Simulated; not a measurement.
Results of a calculation; reference values are marked as such.
Species: Md96+. Configuration: [He] 2s2 2p1.

Code: a radial shooting solver on a logarithmic mesh with Libxc functionals. Model: scalar-relativistic Kohn-Sham, PBEsol, spin-polarised, spherical densities, finite nucleus; open shells are filled with parallel spins first (spin-orbit coupling, left out, can overturn this in heavy ions); Fermi nuclear charge, rms radius 5.89 fm (estimated from 0.836 A^(1/3) + 0.57 fm).

Energy parts (hartree):
part                       energy
total                 -16385.1767
kinetic                23064.8284
electron-nucleus      -39744.3115
Hartree                  414.3305
exchange-correlation    -120.0242

Orbitals (lengths in bohr, moments of r in powers of bohr):
| orbital | occ. | eigenvalue (hartree) | <r> |
|---|---|---|---|
| 1s up | 1 | -5875.811 | 0.01178 |
| 1s down | 1 | -5874.673 | 0.01177 |
| 2s up | 1 | -1487.507 | 0.04812 |
| 2s down | 1 | -1485.203 | 0.04815 |
| 2p up | 1 | -1282.459 | 0.04560 |
| 2p down | 0 | -1279.938 | 0.04564 |
| 3s up | 0 | -622.0781 | 0.1154 |
| 3s down | 0 | -621.3577 | 0.1155 |
| 3p up | 0 | -561.9661 | 0.1174 |
| 3p down | 0 | -561.2257 | 0.1175 |

The highest occupied level is 2p up at -34897 eV. For comparison, the ionisation energy in NIST's Atomic Spectra Database is 40100 eV (theoretical). In exact Kohn-Sham theory the highest level is minus the ionisation energy, but local and semilocal functionals leave it too shallow, through self-interaction and a potential that decays too fast; potentials with the right tail come closer. Spin moment in Bohr magnetons: 1. The density falls to 0.001 e/bohr^3 at r = 0.21 bohr.

Timing: the calculation behind this took 0.07 s of wall time on one thread (processor not recorded).
